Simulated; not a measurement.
PBE exchange is replaced step by step with exact exchange (0 % is PBE, 25 % PBE0; no dispersion term), basis def2-SVP. System: [CpRu(CO)2]2 bridged (C14H10O4Ru2). Total charge 0; singlet. Geometry: PBE-D4/def2-SVP.

Geometry of the singlet:

Cartesian coordinates in Å:
```
Ru 0.427 -0.782 -1.024
C 1.172 0.640 -1.935
O 1.655 1.521 -2.534
C -1.306 0.228 -0.717
O -2.337 0.408 -1.285
Ru -0.426 0.782 1.025
C -1.174 -0.639 1.934
O -1.658 -1.520 2.533
C 1.307 -0.229 0.718
O 2.337 -0.411 1.287
C -0.177 -2.952 -0.461
C 1.240 -2.924 -0.699
C 1.452 -2.512 -2.049
C 0.151 -2.316 -2.666
C -0.844 -2.606 -1.686
C -0.234 2.313 2.676
C 0.830 2.583 1.765
C 0.251 2.940 0.499
C -1.179 2.940 0.644
C -1.488 2.536 1.977
H -0.666 -3.218 0.484
H 2.023 -3.133 0.040
H 2.422 -2.399 -2.547
H -0.030 -2.027 -3.708
H -1.929 -2.532 -1.830
H -0.128 2.022 3.728
H 1.901 2.487 1.980
H 0.805 3.195 -0.413
H -1.907 3.164 -0.145
H -2.491 2.442 2.410
```

In the def2 sets Ru takes a core potential; there is no spin–orbit coupling. The restricted singlet is unstable towards broken spin symmetry in Hartree–Fock (as tested in another run); at PBE-D4/def2-SVP, PBE with 5 % exact exchange/def2-SVP, PBE with 10 % exact exchange/def2-SVP, PBE with 15 % exact exchange/def2-SVP and others this wasn't settled.

| exact exchange (%) | HOMO (eV) | LUMO (eV) | gap (eV) |
| --- | --- | --- | --- |
| 0 | -4.77 | -2.25 | 2.52 |
| 5 | -4.95 | -2.08 | 2.87 |
| 10 | -5.13 | -1.91 | 3.22 |
| 15 | -5.31 | -1.74 | 3.57 |
| 25 | -5.67 | -1.39 | 4.28 |
| 35 | -6.04 | -1.03 | 5.01 |
| 50 | -6.59 | -0.48 | 6.11 |

Run times: 7 timed runs behind this (inputs of 30 atoms) took 2.8 to 4 s of wall time each (median 3.3 s), on one NVIDIA H100 GPU, with 2 threads of AMD EPYC 7R13. Of these: PBE-D4/def2-SVP single point, 3.1 s. Launch command: `dft run in.yaml --threads 2 --pin off --events-out ev --progress --plain --max-ram 31744MiB --backend cuda --devices 0, --max-vram 18GiB`. The hosts and some GPUs were shared, so the times are rough. The program was a development build.
